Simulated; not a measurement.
The numbers below are computed, except where a source is named.
The livermorium ion Lv0.5+, configuration [Rn] 5f14 6d10 7s2 7p(up 3, down 0.5) (fractional occupations, a model configuration). Level of theory: scalar-relativistic Kohn-Sham, PBE, spin-polarised, spherical densities, finite nucleus; Fermi nuclear charge, rms radius 6.12 fm (estimated from 0.836 A^(1/3) + 0.57 fm) (a radial shooting solver on a logarithmic mesh with Libxc functionals).

Normalised radial functions P(r) = r R(r), r in bohr:

| r | 6d up | 7s down | 7p up |
|---|---|---|---|
| 0.002498 | 0.0004 | 0.0908 | 0.0094 |
| 0.002908 | 0.0006 | 0.0901 | 0.0116 |
| 0.003413 | 0.0009 | 0.0874 | 0.0146 |
| 0.004005 | 0.0014 | 0.0822 | 0.0181 |
| 0.0047 | 0.0021 | 0.0741 | 0.0225 |
| 0.005515 | 0.0031 | 0.0626 | 0.0277 |
| 0.006472 | 0.0047 | 0.0473 | 0.0338 |
| 0.007595 | 0.0069 | 0.0280 | 0.0408 |
| 0.008913 | 0.0101 | 0.0050 | 0.0486 |
| 0.01038 | 0.0146 | -0.0199 | 0.0567 |
| 0.01218 | 0.0211 | -0.0479 | 0.0652 |
| 0.01429 | 0.0303 | -0.0759 | 0.0733 |
| 0.01677 | 0.0430 | -0.1008 | 0.0797 |
| 0.01968 | 0.0600 | -0.1187 | 0.0830 |
| 0.02309 | 0.0822 | -0.1251 | 0.0814 |
| 0.0271 | 0.1102 | -0.1157 | 0.0730 |
| 0.0318 | 0.1435 | -0.0872 | 0.0562 |
| 0.03702 | 0.1788 | -0.0422 | 0.0317 |
| 0.04345 | 0.2163 | 0.0201 | -0.0022 |
| 0.05099 | 0.2480 | 0.0879 | -0.0411 |
| 0.05983 | 0.2650 | 0.1453 | -0.0785 |
| 0.07021 | 0.2561 | 0.1727 | -0.1049 |
| 0.0824 | 0.2107 | 0.1533 | -0.1099 |
| 0.09669 | 0.1224 | 0.0804 | -0.0854 |
| 0.1135 | -0.0047 | -0.0331 | -0.0308 |
| 0.1321 | -0.1441 | -0.1470 | 0.0393 |
| 0.155 | -0.2771 | -0.2252 | 0.1104 |
| 0.1819 | -0.3513 | -0.2155 | 0.1494 |
| 0.2135 | -0.3258 | -0.1018 | 0.1314 |
| 0.2505 | -0.1838 | 0.0818 | 0.0513 |
| 0.294 | 0.0491 | 0.2538 | -0.0664 |
| 0.345 | 0.3030 | 0.3189 | -0.1718 |
| 0.4049 | 0.4820 | 0.2210 | -0.2095 |
| 0.4713 | 0.5058 | -0.0016 | -0.1537 |
| 0.5531 | 0.3446 | -0.2727 | -0.0108 |
| 0.6491 | 0.0273 | -0.4478 | 0.1625 |
| 0.7617 | -0.3563 | -0.4291 | 0.2915 |
| 0.8939 | -0.6998 | -0.2052 | 0.3166 |
| 1.049 | -0.9208 | 0.1478 | 0.2187 |
| 1.231 | -0.9853 | 0.5085 | 0.0230 |
| 1.445 | -0.9104 | 0.7670 | -0.2158 |
| 1.682 | -0.7555 | 0.8655 | -0.4279 |
| 1.973 | -0.5589 | 0.8193 | -0.5916 |
| 2.316 | -0.3726 | 0.6685 | -0.6708 |
| 2.718 | -0.2231 | 0.4777 | -0.6633 |
| 3.189 | -0.1188 | 0.3000 | -0.5842 |
| 3.743 | -0.0553 | 0.1645 | -0.4609 |
| 4.392 | -0.0221 | 0.0777 | -0.3258 |
| 5.154 | -0.0075 | 0.0311 | -0.2063 |
| 6 | -0.0022 | 0.0110 | -0.1196 |
| 7.041 | -0.0005 | 0.0030 | -0.0587 |
| 8.263 | -0.0001 | 0.0006 | -0.0243 |
| 9.697 | 0.0000 | 0.0001 | -0.0083 |

6d up: eigenvalue -30.248 eV, 3 radial nodes at r = 0.113, 0.285, 0.657 bohr, <r> = 1.41 bohr, 90 % of the charge inside 2.07 bohr. 7s down: eigenvalue -24.556 eV, 6 radial nodes at r = 0.00920, 0.0414, 0.109, 0.234, 0.471, 0.985 bohr, <r> = 1.93 bohr, 90 % of the charge inside 2.77 bohr. 7p up: eigenvalue -9.097 eV, 5 radial nodes at r = 0.0430, 0.122, 0.269, 0.559, 1.25 bohr, <r> = 2.91 bohr, 90 % of the charge inside 4.27 bohr.

The calculation behind this took 0.48 s of wall time on one thread of Intel Xeon Platinum 8488C. The host was shared, so the time is rough.
